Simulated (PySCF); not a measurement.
Isomers of C5H14N2Si, one GFN2-xTB conformer each. Single-point energies are computed at PBE0/pcSseg-1 (PySCF, gas phase, no added dispersion term), electronic only.

```tsv
SMILES	GFN2-xTB relative energy (kcal/mol)
C[Si@H](N)N1CCCC1	5.7
C=C[C@@](C)(N)C[SiH2]N	51.2
NC[C@@H]1CCN([SiH3])C1	17.4
C=C([SiH2]N)N(C)CC	43.7
C[SiH](C)N(N)C1CC1	65.6
CN(N[SiH3])C1CCC1	41.1
CCCN1CCN[SiH2]1	0.0
```

Conformers: `[CH3:1][Si@H:2]([NH2:3])[N:4]1[CH2:5][CH2:6][CH2:7][CH2:8]1` with C1–Si2–N3–H -75° and 58°, C1–Si2–N4–C5 -51°, Si2–N4–C5–C6 -98°, N4–C5–C6–C7 -26°, C5–C6–C7–C8 2°, C6–C7–C8–N4 23°; `[CH2:1]=[CH:2][C@@:3]([CH3:4])([NH2:5])[CH2:6][SiH2:7][NH2:8]` with C1–C2–C3–C4 -106°, C2–C3–N5–H 179° and 60°, C2–C3–C6–Si7 -56°, C3–C6–Si7–N8 -159°, C6–Si7–N8–H -45° and 178°; `[NH2:1][CH2:2][C@@H:3]1[CH2:4][CH2:5][N:6]([SiH3:7])[CH2:8]1` with H–N1–C2–C3 -61° and 180°, N1–C2–C3–C4 -168°, C2–C3–C4–C5 -142°, C3–C4–C5–N6 37°, C4–C5–N6–Si7 158°, C5–N6–C8–C3 29°; `[CH2:1]=[C:2]([SiH2:3][NH2:4])[N:5]([CH3:6])[CH2:7][CH3:8]` with C1–C2–Si3–N4 131°, C2–Si3–N4–H -48° and 178°, C1–C2–N5–C6 0°, C2–N5–C7–C8 123°; `[CH3:1][SiH:2]([CH3:3])[N:4]([NH2:5])[CH:6]1[CH2:7][CH2:8]1` with C1–Si2–N4–N5 -50°, Si2–N4–N5–H 149° and -93°, Si2–N4–C6–C7 -142°; `[CH3:1][N:2]([NH:3][SiH3:4])[CH:5]1[CH2:6][CH2:7][CH2:8]1` with C1–N2–N3–Si4 -94°, C1–N2–C5–C6 175°, N2–C5–C6–C7 -129°, C5–C6–C7–C8 12°, C6–C7–C8–C5 -12°, N2–C5–C8–C7 129°; `[CH3:1][CH2:2][CH2:3][N:4]1[CH2:5][CH2:6][NH:7][SiH2:8]1` with C1–C2–C3–N4 177°, C2–C3–N4–C5 -174°, C3–N4–C5–C6 179°, N4–C5–C6–N7 36°, C5–C6–N7–Si8 -30°, C6–N7–Si8–N4 13°.

**Question.** What does PBE0/pcSseg-1 give for the same structures?

**Answer.** 
| SMILES | PBE0/pcSseg-1 E (Eh) | PBE0/pcSseg-1 (kcal/mol) | GFN2-xTB (kcal/mol) | point group |
| --- | --- | --- | --- | --- |
| C[Si@H](N)N1CCCC1 | -597.46857 | 0.0 | 5.7 | C1 |
| CCCN1CCN[SiH2]1 | -597.44036 | 17.7 | 0.0 | C1 |
| C=C[C@@](C)(N)C[SiH2]N | -597.41259 | 35.1 | 51.2 | C1 |
| NC[C@@H]1CCN([SiH3])C1 | -597.41185 | 35.6 | 17.4 | C1 |
| C=C([SiH2]N)N(C)CC | -597.40680 | 38.8 | 43.7 | C1 |
| C[SiH](C)N(N)C1CC1 | -597.38797 | 50.6 | 65.6 | C1 |
| CN(N[SiH3])C1CCC1 | -597.35600 | 70.6 | 41.1 | C1 |

GFN2-xTB puts CCCN1CCN[SiH2]1 lowest instead; measured from each level's own lowest isomer, the values differ by up to 29.5 kcal/mol (CN(N[SiH3])C1CCC1: 41.1 against 70.6). As drawn, the lowest has an Si–C bond, which the highest lacks; the highest has a four-membered ring and an N–N linkage, which the lowest lacks. Neighbours under 2.5 kcal/mol apart (C=C[C@@](C)(N)C[SiH2]N and NC[C@@H]1CCN([SiH3])C1) can change places with a better method, another conformer or zero-point energy.

**Question.** Which frontier levels, dipoles and rotational constants go with these structures?

**Answer.** 
```json
{"SMILES": "C[Si@H](N)N1CCCC1", "HOMO (eV, PBE0/pcSseg-1)": "-6.31", "LUMO (eV)": "1.33", "dipole (D)": "0.64", "A, B, C (MHz)": "2852, 1247, 987.6"}
{"SMILES": "CCCN1CCN[SiH2]1", "HOMO (eV, PBE0/pcSseg-1)": "-6.10", "LUMO (eV)": "0.87", "dipole (D)": "0.71", "A, B, C (MHz)": "3963, 948.1, 799.0"}
{"SMILES": "C=C[C@@](C)(N)C[SiH2]N", "HOMO (eV, PBE0/pcSseg-1)": "-6.83", "LUMO (eV)": "0.41", "dipole (D)": "2.16", "A, B, C (MHz)": "2647, 1004, 875.2"}
{"SMILES": "NC[C@@H]1CCN([SiH3])C1", "HOMO (eV, PBE0/pcSseg-1)": "-6.25", "LUMO (eV)": "0.76", "dipole (D)": "0.87", "A, B, C (MHz)": "3250, 938.8, 786.5"}
{"SMILES": "C=C([SiH2]N)N(C)CC", "HOMO (eV, PBE0/pcSseg-1)": "-5.53", "LUMO (eV)": "0.41", "dipole (D)": "1.40", "A, B, C (MHz)": "1955, 1466, 937.7"}
{"SMILES": "C[SiH](C)N(N)C1CC1", "HOMO (eV, PBE0/pcSseg-1)": "-6.43", "LUMO (eV)": "1.35", "dipole (D)": "1.69", "A, B, C (MHz)": "2463, 1251, 931.9"}
{"SMILES": "CN(N[SiH3])C1CCC1", "HOMO (eV, PBE0/pcSseg-1)": "-6.54", "LUMO (eV)": "0.77", "dipole (D)": "1.38", "A, B, C (MHz)": "3063, 1005, 831.0"}
```

Time and hardware: 7 timed runs behind this (PBE0/pcSseg-1 NMR shielding; inputs of 22 atoms) needed 34 s to 2.4 min of wall time each (median 49 s), on one thread of Arm Neoverse V1 or Intel Xeon at 2.5 GHz (where recorded). Some hosts were shared, so the times are rough.
